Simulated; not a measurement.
Results of a calculation; reference values are marked as such.
Valence configurations of Bk+ (all share [Rn]). Code: a radial shooting solver on a logarithmic mesh with Libxc functionals. Model: scalar-relativistic Kohn-Sham, BLYP, spin-polarised, spherical densities, finite nucleus; open shells are filled with parallel spins first (spin-orbit coupling, left out, can overturn this in heavy ions); Fermi nuclear charge, rms radius 5.82 fm (estimated from 0.836 A^(1/3) + 0.57 fm). Energies are relative to 5f9 7s1; eigenvalues in eV for spin up.

valence              E (eV)  moment (Bohr magnetons)    e(5f)    e(6d)   e(7p)    e(7s)
5f9 7s1               0.000                        6  -10.953        -       -   -9.593
5f8.5 6d0.5 7s1       0.936                        7  -12.991   -7.568       -  -10.036
5f8 7s2               1.078                        6  -16.529        -       -  -10.724
5f8 6d1 7s1           2.365                        8  -15.077   -8.219       -  -10.431
5f10                  2.572                        4   -6.435        -       -        -
5f9 6d1               2.754                        6   -9.954   -6.270       -        -
5f8 7s1 7p1           5.279                        8  -17.992        -  -6.854  -11.951
5f8.5 6d0.5 7p1       5.504                        7  -14.552   -8.706  -6.319        -
5f7.5 6d0.5 7s1 7p1   7.730                        9  -20.191  -10.875  -7.015  -12.326
5f7 6d1 7p2          16.303                       10  -23.883  -12.618  -7.815        -

NIST lists [Rn] 5f9 7s1 as the ground configuration; this level of theory agrees among the configurations tried. The energies are those of spherical high-spin densities, not of single terms.

Run times: 10 timed runs behind this took 0.46 to 0.5 s of wall time each (median 0.48 s), on one thread (processor not recorded).
